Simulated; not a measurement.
The numbers below are computed, except where a source is named.
Species: Rn+. Configuration: [Hg] 6p5. Level of theory: Dirac Kohn-Sham, PBEsol, spin-unpolarised, spherical densities, point nucleus; open shells fill j = l - 1/2 first (a radial shooting solver on a logarithmic mesh with Libxc functionals).

Normalised radial functions P(r) = r R(r) (large component), r in bohr:

| r | 6s1/2 | 6p3/2 |
|---|---|---|
| 0.002278 | 0.0763 | 0.0033 |
| 0.003565 | 0.0933 | 0.0074 |
| 0.005625 | 0.1030 | 0.0160 |
| 0.008874 | 0.0914 | 0.0329 |
| 0.01389 | 0.0415 | 0.0612 |
| 0.02192 | -0.0542 | 0.0987 |
| 0.03458 | -0.1474 | 0.1192 |
| 0.05412 | -0.1135 | 0.0664 |
| 0.08539 | 0.1089 | -0.0846 |
| 0.1336 | 0.2061 | -0.1601 |
| 0.2109 | -0.1529 | 0.0681 |
| 0.3327 | -0.2368 | 0.2238 |
| 0.5207 | 0.3660 | -0.1662 |
| 0.8215 | 0.1953 | -0.3166 |
| 1.296 | -0.7148 | 0.3136 |
| 2.029 | -0.7701 | 0.7389 |
| 3.201 | -0.2594 | 0.4902 |
| 5.01 | -0.0272 | 0.1295 |
| 7.904 | -0.0005 | 0.0101 |

6s1/2: eigenvalue -30.492 eV, 5 radial nodes at r = 0.0173, 0.0703, 0.181, 0.403, 0.906 bohr, <r> = 1.84 bohr, 90 % of the charge inside 2.65 bohr. 6p3/2: eigenvalue -14.776 eV, 4 radial nodes at r = 0.0677, 0.191, 0.448, 1.07 bohr, <r> = 2.44 bohr, 90 % of the charge inside 3.57 bohr.

The calculation behind this took 0.19 s of wall time on one thread (processor not recorded).
